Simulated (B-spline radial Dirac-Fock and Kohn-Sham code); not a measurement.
Two-hole binding energies of Pa²⁺

System: Pa²⁺, [Rn] 5f2 6d1.

Model: Dirac-Fock (average of configuration) total-energy differences with a finite nucleus, the Breit interaction including its frequency dependence, and self-energy and vacuum-polarisation corrections. Program: a B-spline atomic structure program. U is the two-hole binding energy less the two single-hole energies, the effective repulsion of the holes after relaxation. Each two-hole energy is an average over J within one jj subconfiguration.

```
          holes  E(a) (eV)  E(b) (eV)  E(ab) (eV)  U (eV)
   1s⁻¹ 2p1/2⁻¹   112612.4    20331.9    133553.2   608.9
   1s⁻¹ 2p3/2⁻¹   112612.4    16749.3    129803.1   441.4
   1s⁻¹ 3d5/2⁻¹   112612.4     3462.0    116205.3   130.9
        2p3/2⁻²    16749.3    16749.3     33805.0   306.4
2p1/2⁻¹ 3d3/2⁻¹    20331.9     3629.1           ?       ?
2p1/2⁻¹ 3d5/2⁻¹    20331.9     3462.0     23925.8   131.9
   2p3/2⁻¹ 3s⁻¹    16749.3     5390.9     22264.5   124.2
2p3/2⁻¹ 3p1/2⁻¹    16749.3     5029.8     21916.0   137.0
3p1/2⁻¹ 3p3/2⁻¹     5029.8     4199.4      9316.2    87.0
        4d3/2⁻²      770.5      770.5      1578.5    37.6
4f5/2⁻¹ 4f7/2⁻¹      386.4      376.4       801.8    39.0
        5p1/2⁻²      266.8      266.8       556.3    22.7
        5d3/2⁻²      119.3      119.3       256.5    18.0
5d3/2⁻¹ 5d5/2⁻¹      119.3      111.8       249.2    18.1
```

**Question.** Give the missing two-hole energy and U.

**Answer.** E(ab) = 24095.6 eV and U = 134.6 eV.

Values without a named source are computed, but for edge energies of neutral atoms, which are taken from tables.
